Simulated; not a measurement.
Pa2+, configuration [Rn] 5f2 6d1 (the NIST ground configuration).

All-electron calculation, scalar-relativistic Kohn-Sham, LB94 model potential, spin-polarised, spherical densities, finite nucleus; open shells are filled with parallel spins first (spin-orbit coupling, left out, can overturn this in heavy ions); Fermi nuclear charge, rms radius 5.6995 fm. Program: a radial shooting solver on a logarithmic mesh with Libxc functionals.

Energy parts (Ry):
part                    energy
kinetic             63750.8369
electron-nucleus  -137460.2354
Hartree             20253.2036
(The LB94 potential has no energy functional, so no total or exchange-correlation energy is given.)

Orbitals (lengths in bohr, moments of r in powers of bohr):
\begin{tabular}{lrrrr}
orbital & occ. & eigenvalue (Ry) & <r^4> & <r> \\ \hline
1s down & 1 & -8323.927 & 2.065e-07 & 0.01386 \\
1s up & 1 & -8323.927 & 2.065e-07 & 0.01386 \\
2s down & 1 & -1552.647 & 0.00002840 & 0.05818 \\
2s up & 1 & -1552.647 & 0.00002840 & 0.05818 \\
2p down & 3 & -1296.169 & 0.00002554 & 0.05403 \\
2p up & 3 & -1296.169 & 0.00002554 & 0.05403 \\
3s up & 1 & -392.1086 & 0.001002 & 0.1501 \\
3s down & 1 & -392.1051 & 0.001002 & 0.1501 \\
3p up & 3 & -320.6859 & 0.001183 & 0.1540 \\
3p down & 3 & -320.6817 & 0.001183 & 0.1540 \\
3d up & 5 & -257.3706 & 0.0009123 & 0.1400 \\
3d down & 5 & -257.3674 & 0.0009122 & 0.1400 \\
4s up & 1 & -100.2552 & 0.02056 & 0.3262 \\
4s down & 1 & -100.2433 & 0.02057 & 0.3262 \\
4p up & 3 & -76.99397 & 0.02834 & 0.3507 \\
4p down & 3 & -76.98519 & 0.02835 & 0.3508 \\
4d up & 5 & -53.08010 & 0.03569 & 0.3641 \\
4d down & 5 & -53.07287 & 0.03571 & 0.3641 \\
4f up & 7 & -27.58372 & 0.04181 & 0.3612 \\
4f down & 7 & -27.57599 & 0.04185 & 0.3613 \\
5s down & 1 & -23.21447 & 0.3746 & 0.6795 \\
5s up & 1 & -23.20872 & 0.3753 & 0.6798 \\
5p up & 3 & -15.99831 & 0.6213 & 0.7664 \\
5p down & 3 & -15.99783 & 0.6193 & 0.7659 \\
5d up & 5 & -8.34710 & 1.299 & 0.9036 \\
5d down & 5 & -8.33562 & 1.291 & 0.9022 \\
6s up & 1 & -4.78762 & 8.905 & 1.493 \\
6s down & 1 & -4.74620 & 8.972 & 1.494 \\
6p up & 3 & -3.02758 & 21.19 & 1.838 \\
6p down & 3 & -2.99289 & 21.84 & 1.848 \\
5f up & 2 & -1.60028 & 15.29 & 1.484 \\
5f down & 0 & -1.57153 & 16.33 & 1.495 \\
6d up & 1 & -1.44297 & 105.5 & 2.706 \\
6d down & 0 & -1.44097 & 115.2 & 2.761 \\
\end{tabular}

The highest occupied level is 6d up at -19.633 eV. The configuration is held as typed, so some empty levels lie below it. The spin density at the nucleus is -3.459 e/bohr^3 (1s 0.003, 2s -0.153, 3s -2.343, 4s 4.930, 5s -5.506, 6s -0.391). The density falls to 0.001 e/bohr^3 at r = 4.04 bohr.

Run time: the run behind this needed 3.9 s on one thread (processor not recorded).
